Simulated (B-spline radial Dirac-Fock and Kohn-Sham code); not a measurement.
Electron momentum distribution of Hs⁷⁺: Compton profiles

System: hassium as Hs⁷⁺ in the configuration 1s2 2s2 2p6 3s2 3p6 3d10 4s2 4p6 4d10 4f14 5s2 5p6 5d10 5f14 6s2 6p6 6d1 (predicted ground configuration).

The run's input, task.json:

```json
{"items": [{
  "Z": 108,
  "q": 7,
  "cfg": [[1, 0, 2], [2, 0, 2], [2, 1, 6], [3, 0, 2], [3, 1, 6], [3, 2, 10], [4, 0, 2], [4, 1, 6], [4, 2, 10], [4, 3, 14], [5, 0, 2], [5, 1, 6], [5, 2, 10], [5, 3, 14], [6, 0, 2], [6, 1, 6], [6, 2, 1]],
  "A": 269,
  "rrms": 5.9666,
  "do": ["scatter"],
  "s": [0.0, 0.08, 0.09, 0.11, 0.13, 0.16, 0.19, 0.22, 0.26, 0.32, 0.38, 0.45, 0.54, 0.64, 0.76, 0.91, 1.08, 1.29, 1.54, 1.84, 2.19, 2.61, 3.12],
  "pz": [0, 0.1, 0.15, 0.21, 0.31, 0.44, 0.64, 0.93, 1.4, 2.0, 2.9, 4.1, 6.0, 8.7, 13.0, 18.0, 27.0, 39.0, 56.0, 82.0, 120.0],
  "hv_scatter": [2000, 5000, 10000, 17479.3, 20000, 50000, 100000, 1000000]
}]}
```

Command: `python xray_run.py task.json out`

Model: the impulse approximation on configuration-average Dirac-Fock orbitals. Program: a radial B-spline solver. pz is in atomic units of momentum; subshell profiles are per electron, for a selection of subshells; open shells are spread over both j values by their weights.

```
  pz   J total   J 3s1/2   J 5s1/2   J 5p3/2   J 6d5/2
   0     8.291    0.0455     0.168     0.127     0.269
0.21     8.265    0.0455     0.167     0.127     0.269
0.31     8.232    0.0454     0.166     0.127     0.269
0.44     8.167    0.0454     0.163     0.127     0.269
0.64     8.012    0.0453     0.157     0.127     0.267
0.93     7.657    0.0451     0.146     0.126     0.252
 1.4     6.853    0.0446     0.122     0.121     0.187
   2     5.869    0.0437    0.0886     0.109    0.0804
 2.9     4.894    0.0418    0.0472    0.0765    0.0140
 4.1     3.718    0.0384    0.0230    0.0345   0.00886
   6     2.312    0.0317    0.0198    0.0116   0.00365
 8.7     1.530    0.0215   0.00950   0.00950  0.000771
  13    0.8862   0.00944   0.00280   0.00193  0.000494
  18    0.4980   0.00409   0.00185   0.00126  9.97e-05
  27    0.2152   0.00335  0.000285  0.000320  5.93e-05
  39   0.08985   0.00174  0.000206  9.21e-05  2.28e-05
  56   0.03465  0.000294  3.70e-05  6.32e-05  3.46e-06
  82   0.01244  0.000100  7.86e-06  1.56e-05    < 1e-6
 120  0.004610  7.82e-05  6.38e-06  2.17e-06    < 1e-6
```

J(0) = 8.291. The 6p3/2 subshell gives the largest part, 14 %.

Mean momentum ⟨p⟩ by subshell (a.u.): 1s1/2 159, 2s1/2 56.1, 2p1/2 71.7, 2p3/2 50.1, 3s1/2 26.6, 3p1/2 31.5, 3p3/2 25.1, 3d3/2 30.1, 3d5/2 28.6, 4s1/2 14.3, 4p1/2 16.2, 4p3/2 13.6, 4d3/2 15.4, 4d5/2 14.7, 4f5/2 16.5, 4f7/2 16.2, 5s1/2 7.61, 5p1/2 8.25, 5p3/2 7.01, 5d3/2 7.33, 5d5/2 7.01, 5f5/2 6.56, 5f7/2 6.40, 6s1/2 3.52, 6p1/2 3.68, 6p3/2 3.01, 6d3/2 2.79, 6d5/2 2.67.

Values without a named source are computed, but for edge energies of neutral atoms, which are taken from tables.
